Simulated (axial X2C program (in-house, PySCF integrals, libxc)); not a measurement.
Density and ELF of NhC⁺

Calculated with an in-house relativistic program for diatomic molecules. Two-component (2c) means X2C with spin–orbit coupling and atomic mean-field two-electron Coulomb and Gaunt terms. Basis: Nh dyall-v2z [12s14p11d7f], C dyall-v2z [6s5p1d] (cores contracted in-house); Gaussian nuclei, density fitting, unrestricted open shells. Masses: Nh 286 u (mass number), C 12.000 u.

PBE0, 2c, state Ω = 2 (⟨Sz⟩ = 0.97, ⟨Lz⟩ = 1.03 at PBE0); Nh at z = 0, C at z = 2.942 Å.

The maps cover the half plane through the axis: z from -2.4 to 4.8 Å along the bond, ρ from 0.15 to 2.25 Å away from it.

log10 of the density in e/bohr³:

```
 ρ\z  -2.4  -1.8  -1.2  -0.6   0.0   0.6   1.2   1.8   2.4   3.0   3.6   4.2   4.8
0.15  -3.4  -2.4  -1.2   0.1   2.1   0.1  -1.2  -1.5  -0.7   0.6  -0.9  -1.9  -3.0
0.45  -3.5  -2.4  -1.3  -0.3   0.6  -0.3  -1.3  -1.6  -0.9  -0.7  -1.1  -2.0  -3.0
0.75  -3.6  -2.6  -1.6  -0.7  -0.3  -0.7  -1.6  -1.9  -1.3  -1.1  -1.5  -2.3  -3.2
1.05  -3.8  -2.9  -2.0  -1.2  -0.9  -1.2  -1.9  -2.2  -1.8  -1.6  -1.9  -2.6  -3.5
1.35  -4.1  -3.2  -2.4  -1.7  -1.5  -1.7  -2.3  -2.6  -2.3  -2.1  -2.4  -3.0  -3.7
1.65  -4.3  -3.5  -2.8  -2.3  -2.1  -2.3  -2.8  -3.0  -2.8  -2.7  -2.9  -3.4  -4.1
1.95  -4.7  -3.9  -3.3  -2.9  -2.7  -2.9  -3.2  -3.4  -3.3  -3.2  -3.4  -3.8  -4.4
2.25  -5.0  -4.3  -3.8  -3.4  -3.3  -3.4  -3.7  -3.8  -3.7  -3.7  -3.9  -4.3  -4.8
```

Electron localisation function (collinear form, no current term, damped to 0 at low density):

```
 ρ\z  -2.4  -1.8  -1.2  -0.6   0.0   0.6   1.2   1.8   2.4   3.0   3.6   4.2   4.8
0.15  0.03  0.27  0.50  0.52  0.56  0.53  0.37  0.49  0.91  0.96  0.95  0.89  0.42
0.45  0.02  0.24  0.48  0.54  0.45  0.55  0.34  0.39  0.92  0.40  0.94  0.84  0.34
0.75  0.01  0.18  0.43  0.53  0.55  0.53  0.29  0.24  0.87  0.83  0.89  0.73  0.20
1.05  0.01  0.12  0.34  0.46  0.51  0.46  0.20  0.12  0.73  0.76  0.75  0.52  0.08
1.35  0.00  0.06  0.21  0.36  0.41  0.36  0.10  0.05  0.46  0.53  0.47  0.25  0.02
1.65  0.00  0.02  0.11  0.21  0.27  0.20  0.04  0.02  0.20  0.25  0.20  0.06  0.00
1.95  0.00  0.00  0.04  0.09  0.12  0.08  0.02  0.01  0.05  0.08  0.05  0.01  0.00
2.25  0.00  0.00  0.01  0.03  0.04  0.02  0.00  0.00  0.01  0.01  0.01  0.00  0.00
```

Axial spin density in 10⁻³ e/bohr³:

```
 ρ\z  -2.4  -1.8  -1.2  -0.6   0.0   0.6  1.2   1.8   2.4   3.0   3.6  4.2  4.8
0.15   0.1   0.6   4.4  -0.3  -1.3   2.3  1.1  13.9  83.6  95.2  77.6  8.6  0.8
0.45   0.1   0.5   3.2   2.1   0.0  -1.4  1.1  10.0  46.2  82.1  44.7  6.3  0.7
0.75   0.1   0.3   1.8   1.9  -0.4  -1.3  0.9   5.6  19.1  31.2  18.4  3.6  0.5
1.05   0.0   0.2   0.8   0.9  -0.5  -0.6  0.6   2.6   6.9  10.1   6.5  1.7  0.3
1.35   0.0   0.1   0.3   0.3  -0.2  -0.2  0.3   1.1   2.5   3.2   2.2  0.7  0.1
1.65   0.0   0.0   0.1   0.1  -0.1  -0.1  0.1   0.4   0.9   1.1   0.7  0.3  0.1
1.95   0.0   0.0   0.0   0.0   0.0   0.0  0.1   0.2   0.3   0.3   0.2  0.1  0.0
2.25   0.0   0.0   0.0   0.0   0.0   0.0  0.0   0.1   0.1   0.1   0.1  0.0  0.0
```

The state is a single determinant with fixed occupations, the lowest that a limited PBE0 search found. Density functionals use the spin component along the axis (collinear). Other states lie close and PBE0, whose exact exchange favours high spin, may order them wrongly; the determinant shown need not be the ground state. The nearest other 2c determinant of the search, Ω = 1, lies 0.25 eV up at the distance of the search. Without a current term, density functionals place determinants with orbital angular momentum somewhat too high. With several unpaired electrons one determinant need not be a pure state. Open-shell Ω = 0 determinants with evenly filled partner blocks cannot be reached by this program, so the Ω shown need not be the lowest component.

Run time: the run behind this (2 atoms in its input) needed 12 s of wall time on one thread of Arm Neoverse N1. The host was shared with other jobs.
